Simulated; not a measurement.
Gas-phase electronic energies from the program, PBE0-D4/def2-TZVP geometries. CBS: MP2 limit from def2 TZ/QZ plus the TZ coupled-cluster correction, frozen cores. Functionals use def2-TZVPP. For V outer-core shells are correlated without core-valence functions, which leaves a few kJ/mol of doubt a bond. Scalar relativity is left out up to krypton. One conformer a species, not always the lowest.

Consider the redistribution: `[CH3][V]([NH2])(=[O])[F]` + `[O]=[V]([OH])([OH])[Cl]` → `[CH3][V](=[O])([OH])[F]` + `[NH2][V](=[O])([OH])[Cl]`.

`[CH3][V]([NH2])(=[O])[F]`:

```xyz
10

C    -1.096    0.117    0.945
V     0.759    0.156    0.173
N     0.566   -0.333   -1.559
O     1.156    1.658    0.189
F     1.739   -0.901    1.151
H    -1.480   -0.904    0.879
H    -1.757    0.808    0.422
H    -0.998    0.417    1.993
H     0.663    0.280   -2.354
H     0.447   -1.298   -1.840
```

`[O]=[V]([OH])([OH])[Cl]`:

Z-matrix (Å, degrees):
```
V
O 1 1.750
O 1 1.750 2 109.9
O 1 1.550 2 109.2 3 119.8
Cl 1 2.161 2 110.1 3 -121.3
H 2 0.962 1 122.2 3 -127.0
H 3 0.962 1 122.2 2 127.0
```

`[CH3][V](=[O])([OH])[F]`:

Z-matrix (Å, degrees):
```
C
V 1 2.001
H 1 1.093 2 108.4
H 1 1.090 2 109.8 3 -121.4
H 1 1.093 2 106.9 3 119.2
O 2 1.552 1 103.9 3 177.9
O 2 1.758 1 105.9 3 62.9
F 2 1.733 1 106.6 3 -61.5
H 7 0.963 2 120.0 1 -79.8
```

`[NH2][V](=[O])([OH])[Cl]`:

```xyz
8

N     0.667   -1.060   -0.356
V    -0.304    0.463   -0.277
O    -1.262    0.410   -1.491
O    -1.265    0.579    1.199
Cl    1.058    2.155   -0.379
H     1.383   -1.303    0.316
H     0.565   -1.763   -1.073
H    -0.843    0.519    2.062
```

```csv
level,ΔE (kcal/mol)
r2SCAN0-D4,4.7
PBE,4.9
r2SCAN0,4.7
MP2/def2-SVP,6.0
CCSD/def2-SVP,4.9
CCSD/def2-TZVPP,4.1
CCSD(T)/def2-TZVPP,4.8
MP2/def2-QZVPP,4.6
```

Question: What does CCSD(T)/CBS give? (Best estimate.)

Answer: Computed: +4.6 kcal/mol. The listed levels differ from it by 0.1, 0.3, 0.1, 1.4, 0.3, -0.5, 0.2, 0.0 kcal/mol.

Question: What do rigid-rotor, harmonic-oscillator terms from PBE0-D4/def2-TZVP frequencies (298.15 K, 1 bar) make of the CCSD(T)/CBS value? (Best estimate.)

Answer: the program gave: ΔZPE = -0.4 kcal/mol, ΔH = +4.3 kcal/mol, ΔS = 5 J/(mol·K), ΔG = +4.0 kcal/mol.

Largest T1 diagnostic among the species: 0.033, so the coupled-cluster value is less sure than usual.

Leaving LDA and LC-ωPBE aside and taking each functional with its dispersion term where it has one, the values, not all of them listed here, spread over 0.5 kcal/mol, from BHLYP-D4 to PBE-D4. In def2-TZVPP, CCSD(T) changes the Hartree–Fock value by +1.0 kcal/mol (the triples alone add +0.7 kcal/mol) and MP2 changes it by +1.0 kcal/mol.

CCSD(T)/CBS has its own doubt, a few kJ/mol and more with outer-core shells, so smaller differences from it don't rank the levels.

Wall-clock times of runs on species here (7 to 10 atoms): LC-wPBE/def2-TZVPP single point (2 runs), 3.2 to 3.6 s each; PBE0-D4/def2-TZVPP single point (4 runs), 2.8 to 4.8 s each; r2SCAN0-D4/def2-TZVPP single point (4 runs), 4.6 to 9 s each; CCSD(T)/def2-SVP single point (4 runs), 7.5 to 19 s each; MP2/def2-QZVPP single point (4 runs), 18 to 35 s each; CCSD(T)/def2-TZVPP single point (4 runs), 2.4 to 6.3 min each. They ran on 4 threads of Arm Neoverse V1 or Intel Xeon Platinum 8488C (where recorded). Some hosts were shared, so the times are rough. The program was a development build.
